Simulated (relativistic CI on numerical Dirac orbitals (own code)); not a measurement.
Energy levels of At5+

Method of calculation: Dirac-Coulomb-Breit CI, separate exchange-only KLI orbitals for each configuration, QED by a radiative potential, valence Slater integrals scaled by 0.85, P86 correlation energy added to each configuration (own radial code, finite nucleus).

Configuration list (outside the closed core [Xe] 4f14): 5d10.6s2, 5d10.6s.6p, 5d10.6s.6d, 5d10.6s.6f, 5d10.6s.5f, 5d10.6s.7s, 5d10.6p.6d, 5d9.6s2.5f, 5d10.6s.7p, 5d9.6s2.6p, 5d10.6s.7d, 5d10.6s.8s, 5d9.6s2.5g, 5d10.5f.6d, 5d10.5g.6p, 5d10.6s.8p, 5d10.6s.5g, 5d10.6s.7f, 5d10.6s.8d, 5d10.6s.9s, 5d9.6s2.7s, 5d9.6s2.6d, 5d10.6p2, 5d9.5f.6p2, 5d10.6d2, 5d9.5f.6d2, 5d10.5f2, 5d9.5f3, 5d10.5f.6p, 5d9.5f2.6p, 5d10.6f2, 5d9.5f.6f2, 5d10.5g2, 5d9.5f.5g2. Double excitations out of closed p, d and f shells are left out; levels of such configurations are missing from the list, as are those of other unlisted configurations, and high levels can miss mixing partners. These lack a partner that the ground configuration has and come out too high: 5d9.6s2.6p, 5d9.6s2.5g, 5d9.6s2.7s, 5d9.6s2.6d.

```tsv
No.	Configuration	Term	J	E (eV)	%	Next component (%)	Landé g	jj configuration (%)
1	5d10.6s2	1S	0	0.0000	98	1 5d10.6p2 1S		closed (98)
2	5d10.6s.6p	3P°	0	10.4040	99			6s 6p1/2 (99)
3	5d10.6s.6p	3P°	1	11.2109	86	13 1P°	1.434	6s 6p1/2 (93)
4	5d10.6s.6p	3P°	2	15.3784	99		1.501	6s 6p3/2 (99)
5	5d10.6s.6p	1P°	1	17.8431	84	13 3P°	1.066	6s 6p3/2 (92)
6	5d10.6p2	3P	0	26.4165	79	20 1S		6p1/2^2 (97)
7	5d10.6p2	1D	2	30.1129	58	27 3P	1.136	6p1/2 6p3/2 (85)
8	5d10.6p2	3P	1	30.2151	100		1.501	6p1/2 6p3/2 (100)
9	5d10.6s.6d	3D	1	33.7267	100		0.499	6s 6d3/2 (100)
10	5d10.6s.6d	3D	2	33.7452	59	20 5d10.6p2 3P	1.199	6s 6d3/2 (76)
11	5d10.6s.6d	3D	2	34.2410	40	36 5d10.6p2 3P	1.246	6s 6d5/2 (56)
12	5d10.6s.6d	3D	3	34.3245	99	1 5d10.5f.6p 3D	1.334	6s 6d5/2 (99)
13	5d10.6s.5f	3F°	3	34.4330	97	1 5d9.6s2.6p 3F°	1.083	6s 5f5/2 (55)
14	5d10.6s.5f	3F°	2	34.4375	98	1 5d9.6s2.6p 3F°	0.666	6s 5f5/2 (98)
15	5d10.6s.5f	3F°	4	34.4879	98	1 5d9.6s2.6p 3F°	1.250	6s 5f7/2 (98)
16	5d10.6s.5f	1F°	3	35.4226	97	2 5d10.6p.6d 1F°	1.000	6s 5f7/2 (54)
17	5d10.6s.7s	3S	1	36.4605	100		2.002	6s 7s (100)
18	5d10.6s.6d	1D	2	36.8415	44	36 5d10.6p2 1D	1.086	6p3/2^2 (46)
19	5d10.6s.7s	1S	0	36.9184	54	36 5d10.6p2 1S		6s 7s (54)
20	5d10.6s.7s	1S	0	37.7134	46	41 5d10.6p2 1S		6p3/2^2 (52)
21	5d9.6s2.6p	3P°	2	38.3339	62	27 3D°	1.345	5d5/2^5 6p1/2 (97)
22	5d9.6s2.6p	3F°	3	38.6987	47	33 1F°	1.099	5d5/2^5 6p1/2 (98)
23	5d10.6s.7p	3P°	0	41.3176	100			6s 7p1/2 (100)
24	5d10.6s.7p	3P°	1	41.4112	75	23 1P°	1.378	6s 7p1/2 (97)
25	5d9.6s2.6p	3F°	2	42.2928	81	7 1D°	0.760	5d3/2^3 5d5/2^6 6p1/2 (94)
26	5d9.6s2.6p	3P°	1	42.8229	45	44 3D°	1.015	5d3/2^3 5d5/2^6 6p1/2 (80)
27	5d10.6s.7p	3P°	2	42.9758	97	1 5d9.6s2.6p 1D°	1.489	6s 7p3/2 (97)
28	5d10.6s.7p	1P°	1	43.2297	68	20 3P°	1.122	6s 7p3/2 (86)
29	5d9.6s2.6p	3F°	4	43.5094	99	1 5d10.6s.5f 3F°	1.250	5d5/2^5 6p3/2 (99)
30	5d9.6s2.6p	1D°	2	43.9708	58	28 3P°	1.166	5d5/2^5 6p3/2 (93)
31	5d9.6s2.6p	3D°	3	44.3555	73	26 1F°	1.245	5d5/2^5 6p3/2 (99)
32	5d9.6s2.6p	1P°	1	44.3645	74	14 3P°	1.074	5d5/2^5 6p3/2 (71)
33	5d10.6p.6d	3F°	2	46.0041	75	19 1D°	0.754	6p1/2 6d3/2 (97)
34	5d9.6s2.6p	3P°	0	46.8367	99			5d3/2^3 5d5/2^6 6p3/2 (99)
35	5d10.6p.6d	3F°	3	47.3589	64	18 3D°	1.118	6p1/2 6d5/2 (89)
36	5d10.6p.6d	3P°	2	47.3764	41	33 3D°	1.253	6p1/2 6d5/2 (97)
37	5d10.6p.6d	3D°	1	47.3941	59	18 1P°	0.789	6p1/2 6d3/2 (91)
38	5d9.6s2.6p	3F°	3	47.6539	50	40 1F°	1.072	5d3/2^3 5d5/2^6 6p3/2 (98)
39	5d9.6s2.6p	3D°	1	47.7421	52	32 3P°	0.903	5d3/2^3 5d5/2^6 6p3/2 (91)
40	5d10.5f.6p	3G	3	47.8578	71	21 1F	0.826	5f5/2 6p1/2 (98)
41	5d9.6s2.6p	3D°	2	48.1343	55	24 1D°	1.071	5d3/2^3 5d5/2^6 6p3/2 (98)
42	5d10.5f.6p	3D	3	48.4567	41	34 3F	1.172	5f7/2 6p1/2 (96)
43	5d10.5f.6p	3G	4	48.4716	50	29 3F	1.097	5f7/2 6p1/2 (95)
44	5d10.5f.6p	3F	2	48.7567	52	18 1D	0.858	5f5/2 6p1/2 (85)
45	5d10.6s.7d	3D	1	49.9210	99	1 5d10.5f.6p 3D	0.499	6s 7d3/2 (99)
46	5d10.6s.6f	3F°	4	50.0121	91	9 5d10.6p.6d 3F°	1.250	6s 6f7/2 (91)
47	5d10.6s.7d	3D	2	50.0588	94	4 5d10.5f.6p 3F	1.143	6s 7d3/2 (66)
48	5d10.6s.6f	3F°	2	50.1230	96	2 5d10.6p.6d 1D°	0.682	6s 6f5/2 (96)
49	5d10.6s.6f	3F°	3	50.1402	89	7 1F°	1.082	6s 6f5/2 (79)
50	5d10.6s.7d	3D	3	50.2389	97	2 5d10.5f.6p 3F	1.325	6s 7d5/2 (97)
51	5d10.6s.6f	1F°	3	50.3210	92	7 3F°	1.007	6s 6f7/2 (81)
52	5d10.6s.7d	1D	2	50.4254	85	9 5d10.5f.6p 3F	0.978	6s 7d5/2 (66)
53	5d10.6s.8s	3S	1	50.9737	100		2.002	6s 8s (100)
54	5d10.6p.6d	1D°	2	51.2609	44	31 3D°	0.980	6p3/2 6d3/2 (75)
55	5d10.6s.8s	1S	0	51.2704	99			6s 8s (99)
56	5d10.6p.6d	3F°	4	51.5653	90	9 5d10.6s.6f 3F°	1.250	6p3/2 6d5/2 (90)
57	5d10.6p.6d	3D°	3	51.7815	59	31 3F°	1.227	6p3/2 6d3/2 (58)
58	5d10.6p.6d	3P°	0	51.9117	94	5 5d10.6s.8p 3P°		6p3/2 6d3/2 (94)
59	5d10.6p.6d	3P°	1	51.9420	68	26 3D°	1.226	6p3/2 6d3/2 (91)
60	5d10.6p.6d	3P°	2	52.2284	54	30 3D°	1.331	6p3/2 6d5/2 (77)
61	5d10.5f.6p	3G	5	52.4677	75	25 5d10.6s.5g 3G	1.200	5f7/2 6p3/2 (75)
62	5d10.5f.6p	1F	3	52.5340	44	26 3F	0.953	5f5/2 6p3/2 (78)
63	5d10.5f.6p	3F	4	52.6455	48	34 3G	1.144	5f5/2 6p3/2 (42)
64	5d10.6s.5g	1G	4	53.0119	51	29 5d10.5f.6p 1G	1.043	5f7/2 6p3/2 (34)
65	5d10.5f.6p	3D	3	53.3194	56	30 3F	1.214	5f7/2 6p3/2 (83)
66	5d10.6s.8p	3P°	0	53.4179	95	5 5d10.6p.6d 3P°		6s 8p1/2 (95)
67	5d10.6s.8p	3P°	1	53.4224	65	29 1P°	1.347	6s 8p1/2 (94)
68	5d10.5f.6p	3D	2	53.5509	67	28 3F	1.019	5f5/2 6p3/2 (90)
69	5d10.6p.6d	1F°	3	53.6802	74	18 3D°	1.065	6p3/2 6d5/2 (61)
70	5d10.6p.6d	1P°	1	53.8792	66	10 5d10.6s.8p 3P°	1.031	6p3/2 6d5/2 (76)
```

Energies count from the lowest computed level; ° marks odd parity. Filled j subshells are mostly left out of the jj labels.

The mean weight of the leading LS term, summed over parents, in these 70 levels is 75 %, and that of the leading jj configuration (from the same eigenvectors) 86 %, so jj coupling describes them better and the LS labels are nominal.

At this charge configurations can still be misplaced by up to about 7 % of their energy. Levels and lines within the n = 5 or 6 shells can be off by up to 10 % or somewhat more, and those that change n by about 2 %, since core polarisation is missing. Levels that differ in their count of f electrons can be misplaced by several ten thousand cm⁻¹, since the correlation energy of f electrons is missing or only estimated; rates across such gaps can be off by orders of magnitude.

LS names give the leading component of a level, which can be under half, so a name can repeat, a term be missing and a line seem to break the LS rules.

Cost: the calculation behind this took 6.3 s on one thread of Intel Xeon 6975P-C (Granite Rapids). The host was shared with other jobs, which can slow a run.
